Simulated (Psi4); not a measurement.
ClSn, charge +1, singlet, at a GFN2-xTB geometry (such geometries of metal compounds can be far from the true shape) (core potentials on Sn).

Input for Psi4:
```
memory 2 GB

molecule {
1 1
  Sn   -0.00000000   -0.00000000   -0.58286497
  Cl    0.00000000    0.00000000    1.71430873
}

set basis def2-tzvpd

energy('blyp')
print_variables()
```

### Question
What does this run give for the total energy, nuclear repulsion energy, number of basis functions?

### Answer

- total energy = -674.252834 Ha
- nuclear repulsion energy = 86.1547 Eh
- number of basis functions = 102
